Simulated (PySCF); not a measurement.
Isomers of C5H5F3O2S, mass 185.996 u with the commonest isotopes. Computed with PBE0/pcSseg-1 in PySCF (dipole) on a GFN2-xTB geometry, gas phase. One conformer each, none proved a minimum here; rigid rotors.

**Question.** Order these by rotational constant A, smallest first.
A. `[CH2:1]=[C:2]([C:3]([F:4])=[C:5]([F:6])[F:7])[S:8]([CH3:9])(=[O:10])=[O:11]` with C1–C2–C3–F4 27°, C1–C2–S8–C9 93°
B. `[O:1]=[S:2]1(=[O:3])[CH2:4][CH2:5][CH:6]=[C:7]1[C:8]([F:9])([F:10])[F:11]` with O1–S2–C4–C5 87°, S2–C4–C5–C6 26°, C4–C5–C6–C7 -17°, O1–S2–C7–C6 -97°
C. `[CH2:1]=[CH:2]/[CH:3]=[CH:4]\[S:5](=[O:6])(=[O:7])[C:8]([F:9])([F:10])[F:11]` with C1–C2–C3–C4 177°, C3–C4–S5–O6 165°

**Answer.** C (1484 MHz), A (1525 MHz), B (1571 MHz).

**Question.** Order these by out-of-plane moment Σ m c² = (Ia + Ib − Ic)/2, largest first.
A. `[O:1]=[S:2]1(=[O:3])[CH2:4][CH2:5][CH:6]=[C:7]1[C:8]([F:9])([F:10])[F:11]` with O1–S2–C4–C5 87°, S2–C4–C5–C6 26°, C4–C5–C6–C7 -17°, O1–S2–C7–C6 -97°
B. `[CH2:1]=[C:2]([C:3]([F:4])=[C:5]([F:6])[F:7])[S:8]([CH3:9])(=[O:10])=[O:11]` with C1–C2–C3–F4 27°, C1–C2–S8–C9 93°
C. `[CH2:1]=[CH:2]/[CH:3]=[CH:4]\[S:5](=[O:6])(=[O:7])[C:8]([F:9])([F:10])[F:11]` with C1–C2–C3–C4 177°, C3–C4–S5–O6 165°

**Answer.** C (119.32 u·Å²), A (95.97 u·Å²), B (73.54 u·Å²).

**Question.** Order these by dipole moment, smallest first.
A. `[O:1]=[S:2]1(=[O:3])[CH2:4][CH2:5][CH:6]=[C:7]1[C:8]([F:9])([F:10])[F:11]` with O1–S2–C4–C5 87°, S2–C4–C5–C6 26°, C4–C5–C6–C7 -17°, O1–S2–C7–C6 -97°
B. `[CH2:1]=[C:2]([C:3]([F:4])=[C:5]([F:6])[F:7])[S:8]([CH3:9])(=[O:10])=[O:11]` with C1–C2–C3–F4 27°, C1–C2–S8–C9 93°
C. `[CH2:1]=[CH:2]/[CH:3]=[CH:4]\[S:5](=[O:6])(=[O:7])[C:8]([F:9])([F:10])[F:11]` with C1–C2–C3–C4 177°, C3–C4–S5–O6 165°

**Answer.** B (4.40 D), C (4.94 D), A (6.46 D).

| SMILES | point group | Ia (u·Å²) | Ib (u·Å²) | Ic (u·Å²) | κ | μa (D) | μb (D) | μc (D) |
| --- | --- | --- | --- | --- | --- | --- | --- | --- |
| O=S1(=O)CCC=C1C(F)(F)F | C1 | 321.77 | 607.08 | 736.91 | -0.67 | 2.57 | 5.88 | 0.76 |
| C=C(C(F)=C(F)F)S(C)(=O)=O | C1 | 331.44 | 653.55 | 837.91 | -0.63 | 0.08 | 0.36 | 4.38 |
| C=C/C=C\S(=O)(=O)C(F)(F)F | C1 | 340.64 | 673.59 | 775.60 | -0.76 | 4.05 | 1.78 | 2.21 |

Cost: 3 timed runs behind this (PBE0/pcSseg-1 NMR shielding; inputs of 16 atoms) took 31 to 48 s of wall time each, on one thread (processor not recorded).
